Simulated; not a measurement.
Bh14+, 93 electrons, occupied as [Rn] 5f7.

Calculated with a radial shooting solver on a logarithmic mesh with Libxc functionals: scalar-relativistic Kohn-Sham, PBE, spin-polarised, spherical densities, finite nucleus; open shells are filled with parallel spins first (spin-orbit coupling, left out, can overturn this in heavy ions); Fermi nuclear charge, rms radius 5.97 fm (estimated from 0.836 A^(1/3) + 0.57 fm).

Energy parts (eV):
| part | energy |
|---|---|
| total | -1126997.61 |
| kinetic | 1437975.97 |
| electron-nucleus | -2928653.01 |
| Hartree | 380363.85 |
| exchange-correlation | -16684.42 |

Orbitals (lengths in bohr, moments of r in powers of bohr; <r^-3> diverges for s and p1/2; r(max) is where P^2 peaks):
| orbital | occ. | eigenvalue (eV) | <r> | r(max) | <r^2> | <r^-3> |
|---|---|---|---|---|---|---|
| 1s up | 1 | -170153.7 | 0.01069 | 0.005940 | 0.0001649 | - |
| 1s down | 1 | -170153.7 | 0.01069 | 0.005940 | 0.0001649 | - |
| 2s up | 1 | -34110.07 | 0.04483 | 0.03748 | 0.002413 | - |
| 2s down | 1 | -34109.99 | 0.04483 | 0.03748 | 0.002413 | - |
| 2p up | 3 | -26504.04 | 0.04412 | 0.03389 | 0.002397 | 93230 |
| 2p down | 3 | -26503.95 | 0.04412 | 0.03389 | 0.002397 | 93230 |
| 3s up | 1 | -9237.254 | 0.1165 | 0.1077 | 0.01559 | - |
| 3s down | 1 | -9235.354 | 0.1165 | 0.1077 | 0.01559 | - |
| 3p up | 3 | -7192.500 | 0.1247 | 0.1147 | 0.01808 | 24050 |
| 3p down | 3 | -7190.405 | 0.1247 | 0.1147 | 0.01807 | 24060 |
| 3d up | 5 | -5825.602 | 0.1146 | 0.09469 | 0.01533 | 2256 |
| 3d down | 5 | -5823.914 | 0.1146 | 0.09467 | 0.01532 | 2257 |
| 4s up | 1 | -2773.551 | 0.2488 | 0.2384 | 0.06985 | - |
| 4s down | 1 | -2772.362 | 0.2488 | 0.2385 | 0.06986 | - |
| 4p up | 3 | -2109.441 | 0.2755 | 0.2630 | 0.08614 | 6850 |
| 4p down | 3 | -2108.473 | 0.2754 | 0.2631 | 0.08611 | 6847 |
| 4d up | 5 | -1588.460 | 0.2843 | 0.2655 | 0.09281 | 602.6 |
| 4d down | 5 | -1587.341 | 0.2842 | 0.2655 | 0.09272 | 602.5 |
| 4f up | 7 | -1087.610 | 0.2712 | 0.2246 | 0.08496 | 141.2 |
| 4f down | 7 | -1085.801 | 0.2711 | 0.2247 | 0.08486 | 141.1 |
| 5s up | 1 | -894.7556 | 0.4935 | 0.4779 | 0.2720 | - |
| 5s down | 1 | -889.4378 | 0.4923 | 0.4770 | 0.2708 | - |
| 5p up | 3 | -673.9967 | 0.5616 | 0.5401 | 0.3533 | 1933 |
| 5p down | 3 | -667.5036 | 0.5606 | 0.5390 | 0.3522 | 1947 |
| 5d up | 5 | -484.2889 | 0.6281 | 0.5925 | 0.4451 | 152.7 |
| 5d down | 5 | -477.3742 | 0.6279 | 0.5912 | 0.4452 | 153.3 |
| 5f up | 7 | -304.6541 | 0.7269 | 0.6535 | 0.6048 | 27.66 |
| 5f down | 0 | -297.9823 | 0.7306 | 0.6528 | 0.6121 | 27.52 |
| 6s up | 1 | -345.9043 | 0.9528 | 0.9245 | 1.006 | - |
| 6s down | 1 | -341.3037 | 0.9594 | 0.9283 | 1.020 | - |
| 6p up | 3 | -274.6534 | 1.105 | 1.071 | 1.355 | 531.8 |
| 6p down | 3 | -271.5164 | 1.114 | 1.077 | 1.375 | 516.7 |

The highest occupied level is 6p down at -271.52 eV. The configuration is held as typed, so some empty levels lie below it. Summed over all electrons, <r^2> = 24.65 bohr^2, which gives a Langevin (diamagnetic) susceptibility term of -19.5 x 10^-6 cm^3/mol. The spin density at the nucleus is -59.1 e/bohr^3 (1s 0.2, 2s -16.6, 3s -113.2, 4s 102.3, 5s -284.4, 6s 252.6).

Timing: the calculation behind this took 0.3 s on one thread (processor not recorded).
